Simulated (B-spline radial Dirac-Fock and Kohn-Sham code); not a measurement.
## Form factor and incoherent scattering function of Ta⁸⁺

System: tantalum as Ta⁸⁺, [Kr] 4d10 4f13 5s2 5p4.

The computed values come from a radial atomic solver: relativistic Hartree-Fock (Dirac-Fock) wave functions, averaged over the configuration. f₀ is the Fourier transform of the spherical electron density, S the Waller-Hartree incoherent function, and s = sin θ/λ.

```
s (Å⁻¹)      f₀       S
      0  65.000   0.000
   0.09  63.819   1.156
   0.11  63.255   1.688
   0.14  62.228   2.623
   0.17  61.011   3.683
   0.21  59.143   5.216
   0.26  56.519   7.207
   0.32  53.135   9.566
    0.4  48.552  12.526
   0.49  43.666  15.565
    0.6  38.365  18.906
   0.74  32.729  22.685
   0.91  27.320  26.745
   1.13  22.236  31.335
   1.39  18.378  36.051
   1.71  15.531  40.923
   2.11  13.032  45.480
    2.6  10.326  49.298
    3.2   7.682  52.532
   3.95   5.768  55.408
   4.87   4.681  57.880
      6   3.817  59.936
   7.39   2.866  61.539
```

f₀ starts at the number of electrons, 65, and has fallen to half at s ≈ 0.75 Å⁻¹. The sum of ⟨r²⟩ over the electrons is 20.22 bohr².
